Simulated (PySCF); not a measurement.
## A series of derivatives of propane

Parent skeleton `[CH3:1][CH2:2][CH3:3]`; one hydrogen on atom 1 is replaced by X. Hydrogens on one atom are averaged.

[PySCF: shielding tensors at PBE0/pcSseg-1 (GIAO); structure optimised with GFN2-xTB; gas phase; non-relativistic; fast rotation and ring inversion assumed for equivalent nuclei; one computed conformer]

δ = σ(ref) − σ, references computed at the same level: $^{13}$C (186.93 ppm), $^{1}$H (31.72 ppm) vs TMS.

Parent (X = H): C1 18.8, C2 20.9, C3 18.8, H(C1) 1.00, H(C2) 1.38, H(C3) 1.00 ppm. Effects are Δδ = δ(X) − δ(H), positive for deshielding.

Q: Give Δδ (ppm) for X = OiPr, SSiH3, N-pyrrolidinyl, OSiH3, SO2CH3, COOCH3, CF=CF2, SO2CF3.

A: 
```
             X                SMILES     C1    C2    C3  H(C1)  H(C2)  H(C3)
          OiPr             CCCOC(C)C  +57.2  +7.4  -7.1  +2.44  +0.32  -0.06
         SSiH3            CCCS[SiH3]  +20.7  +5.7  -5.8  +1.64  +0.14  +0.21
N-pyrrolidinyl            CCCN1CCCC1  +44.3  +7.2  -4.5  +1.34  +0.14  -0.03
         OSiH3            CCCO[SiH3]  +52.6  +9.7  -7.6  +2.65  +0.38  -0.10
        SO2CH3         CCCS(C)(=O)=O  +43.3  -2.8  -3.1  +1.53  +0.71  +0.37
        COOCH3            CCCC(=O)OC  +21.5  +3.6  -3.0  +1.32  +0.36  -0.08
        CF=CF2         CCCC(F)=C(F)F  +15.4  +5.5  -2.1  +1.24  +0.28  +0.12
        SO2CF3  CCCS(=O)(=O)C(F)(F)F  +41.0  -2.3  -2.1  +2.06  +0.70  +0.32
```

Q: Which position responds most, and to which substituents?

A: C1: from +15.4 ppm with CF=CF2 to +57.2 ppm with OiPr.

Cost: 9 timed runs behind this (PBE0/pcSseg-1 NMR shielding; inputs of 11 to 23 atoms) took 4.8 to 41 s of wall time each (median 35 s), on one thread of various Arm Neoverse and Intel Xeon processors (where recorded). Some hosts were shared with other jobs, which can slow a run.
